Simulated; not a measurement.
The structure below was handed to an optimiser as a first guess. C2H6ClSi (intended: SMILES C[Si](C)Cl), torsions set: C1-Si2-C3-H8 = 0 deg, H5-C1-Si2-C3 = 60 deg.

```xyz
10

C     -1.1397    -0.4163    -1.0431
Si     0.2949     0.6959    -0.4602
C      0.7318     0.3961     1.3699
Cl     1.9545     0.2644    -1.5976
H     -2.0469    -0.2451    -0.4721
H     -0.8781    -1.4651    -0.9437
H     -1.3687    -0.2229    -2.0897
H      0.0862    -0.3701     1.7951
H      1.7577     0.0626     1.4850
H      0.6086     1.3005     1.9563
```
Charge 0, spin multiplicity 2.

The numbers are results of PBE/def2-TZVP, unrestricted as run, not measurements.

After 17 energy evaluations the energy has fallen by 8.74 kJ/mol and the intended bonds are there. The end point (Cs): minimum. The set torsions now read 58, 61°.

Final geometry:
Bond lengths (Å): C1–Si2 1.884, C1–H5 1.100, C1–H6 1.102, C1–H7 1.098, Si2–C3 1.884, Si2–Cl4 2.093, C3–H8 1.102, C3–H9 1.098, C3–H10 1.100; angles (°): Si2–C1–H5 110.1, Si2–C1–H6 110.2, Si2–C1–H7 111.0, H5–C1–H6 108.6, H5–C1–H7 108.5, H6–C1–H7 108.4, C1–Si2–C3 112.2, C1–Si2–Cl4 108.1, C3–Si2–Cl4 108.2, Si2–C3–H8 110.2, Si2–C3–H9 111.0, Si2–C3–H10 110.1, H8–C3–H9 108.4, H8–C3–H10 108.6, H9–C3–H10 108.5.

At the end point <S²> = 0.75. Bonds are judged by distance (1.2 times the sum of covalent radii, 1.32 for bridging hydrogen, 1.5 where pieces are held stiffly; atoms across a flat four-ring of two O, N, S or halogen bridges, and doubly bridged s-block atoms, are not joined).

The first relaxation and Hessian took very roughly 4 core-minutes.
